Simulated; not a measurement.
Question: Calculated with a radial shooting solver on a logarithmic mesh with Libxc functionals: scalar-relativistic Kohn-Sham, LDA (Slater exchange, Perdew-Wang correlation), spin-polarised, spherical densities, finite nucleus; open shells are filled with parallel spins first (spin-orbit coupling, left out, can overturn this in heavy ions); Fermi nuclear charge, rms radius of each element as measured or else 0.836 A^(1/3) + 0.57 fm. Response by self-consistent Sternheimer equations with the Hartree and adiabatic LDA kernel, the relativistic mass of each level held fixed and spin-orbit coupling left out. For heavy and open-shell atoms this level of theory can miss by tens of per cent. Rank In, Sb, Li, Es, Rb, Cd, Ir, Rh (NIST ground configurations) by static dipole polarisability, largest first.

Answer: Rb 280.2, Li 143.6, Es 113.6, In 73.22, Rh 51.34, Sb 47.31, Ir 45.32, Cd 44.67 bohr^3.

Cost: 8 timed runs behind this took 0.98 to 3.1 s of wall time each (median 1.5 s), on one thread (processor not recorded).
